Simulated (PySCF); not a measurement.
## Ionisation energy of At⁺ by level of theory

At⁺ [Xe] 4f14 5d10 6s2 6p4 (3P) → At²⁺ [Xe] 4f14 5d10 6s2 6p3 (4S), as a difference of total energies. All numbers are calculated (PySCF 2.14, the spin-free X2C one-electron Hamiltonian (Gaussian nucleus), in x2c-TZVPPall). Correlated levels: valence: [Xe] 4f14 5d10 frozen. The calculations carry no spin-orbit coupling.

```csv
method,ionisation energy (eV),difference from reference (eV)
UHF,16.673,-1.207
MP2 (valence),17.278,-0.602
SCS-MP2 (valence),17.337,-0.543
CCSD (valence),17.403,-0.477
CCSD(T) (valence),17.425,-0.455
```

Reference: 17.88 ± 0.02 eV (semi-empirical (NIST evaluation); NIST Atomic Spectra Database, ionization energies).

Spin-orbit coupling is strong in these open shells (close to jj coupling). The scalar numbers leave it out and a first-order estimate fails, so it can dominate the gap to the real levels.

Errors of the correlated levels include the incompleteness of this basis and the frozen core.
